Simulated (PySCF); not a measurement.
## Substituent effects on chemical shifts

Parent skeleton `[CH3:1][O:2][SiH2:3][O:4][CH3:5]`; one hydrogen on atom 1 is replaced by X. Hydrogens on one atom are averaged.

Calculated, not measured (PySCF 2.14.0 with density-fitted response routines): structure optimised with PBE0-D3(BJ)/def2-SVP, NMR shieldings at PBE0/pcSseg-1/GIAO. Fast rotation and ring inversion assumed for equivalent nuclei, in vacuum, one conformer, non-relativistic Hamiltonian.

References, each an isolated molecule treated in the same way: 13C and 29Si and 1H against TMS; H2O for 17O.

Parent (X = H): C1 53.2, O2 35.4, Si3 -22.7, O4 35.4, C5 53.2, H(C1) 3.66, H(Si3) 4.54, H(C5) 3.66 ppm. Effects are Δδ = δ(X) − δ(H), positive for deshielding.

Order these by the shift of O4, most shielded first.
A. X = CH2OH
B. X = tBu
C. X = OGeH3
D. X = CH2CN

## Answers

A (-7.7 ppm), C (-4.1 ppm), D (+9.0 ppm), B (+15.8 ppm).

Experimental scales use liquid or dissolved standards, which lie at an offset from isolated H2O (liquid H2O: subtract about 36 ppm).

Time and hardware: 5 timed runs behind this (PBE0/pcSseg-1 NMR shielding; inputs of 13 to 25 atoms) took 21 s to 1.8 min of wall time each (median 24 s), on one thread of various Arm Neoverse and Intel Xeon processors. The hosts were shared with other jobs, which can slow a run.
